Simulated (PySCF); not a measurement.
Several structures and their simulated spectra, in scrambled order.

A. SMILES N=C1CC(F)C1
B. SMILES F/C=C(\F)C(F)=C(F)F
C. SMILES c1ncc([Si](C)(C)C)nn1

Spectrum 1. 1H NMR (500 MHz, computed): δ 9.93 (s, 1H), 8.69 (s, 1H), 0.46 (s, 9H). 13C{1H} NMR (computed): δ 175.7 (C), 161.7 (CH), 156.9 (CH), -1.5 (CH3).

Spectrum 2. 1H NMR (500 MHz, computed): δ 7.04 (m, 1H). 13C{1H} NMR (computed): δ 166.1 (C), 148.3 (C), 145.0 (CH), 131.9 (C).

Spectrum 3. 1H NMR (500 MHz, computed): δ 10.80 (br s, 1H), 5.24 (m, 1H), 3.37 (m, 1H), 3.23 (m, 1H), 3.12 (m, 1H), 2.95 (m, 1H). 13C{1H} NMR (computed): δ 175.7 (C, d, J = 14.9 Hz), 82.5 (CH, d, J = 257.2 Hz), 49.7 (CH2, d, J = 21.6 Hz), 49.4 (CH2, d, J = 22.5 Hz).

- B3LYP/pcJ-1 coupling constants (spin–dipole term left out of most H,H and C,H couplings)
- geometry: GFN2-xTB
- shielding tensors at PBE0/pcSseg-1 (GIAO)
- program: PySCF 2.14.0 with density-fitted response routines
- a single conformation, non-relativistic Hamiltonian, gas phase, fast rotation and ring inversion assumed for equivalent nuclei

Referencing at the same level of theory: 1H, 13C against TMS. Multiplet labels drop J under 1 Hz and among equivalent protons, and merge close values. Unscaled 3J(H,H) run several per cent high. Splittings of carbon signals by F and P are missing where no couplings were computed. Where no couplings were computed, multiplicities follow the n + 1 count of equivalent neighbours, and m marks all less simple cases (inequivalent or close neighbours, rings, F or P nearby). Vicinal couplings that depend on rotamer populations or ring flexing (ring, CH–CH, X–H and H–F types) are those of the one conformer. One-bond C–F couplings are unscaled and too large by tens of Hz. Shifts are as computed. Against solution values, carbons near 30 ppm lie about +3 ppm off and those near 130 ppm about +5 ppm. Of 1211 compounds with measured shifts, 218 miss one by over three times the rms of a fit or turn the order of signals round; such compounds aren't used in these exercises. OH and NH positions are gas-phase values without hydrogen bonding to other molecules.

Match each spectrum to its structure.

Answers

1–C, 2–B, 3–A.

- Spectrum 1 (C): 4 13C signals; δC 156.9 is an aromatic CH next to a ring nitrogen; δC -1.5 is a methyl carbon bonded to Si.
- Spectrum 2 (B): 4 13C signals; δC 148.3 is a fully substituted alkene carbon; δC 145.0 is an alkene CH.
- Spectrum 3 (A): 4 13C signals; δC 82.5 is an sp3 CH bonded to F; δC 49.7 is an sp3 CH2 in a ring.

Wall-clock times: B3LYP/pcJ-1 indirect spin-spin coupling (12 atoms), 24 s; PBE0/pcSseg-1 NMR shielding (3 runs, 10 to 21 atoms), 8.7 s to 2 min each. They ran on one thread of Intel Xeon at 2.7 GHz (where recorded). The times give a sense of scale, and aren't a controlled comparison. Some hosts were shared with other jobs, which can slow a run.
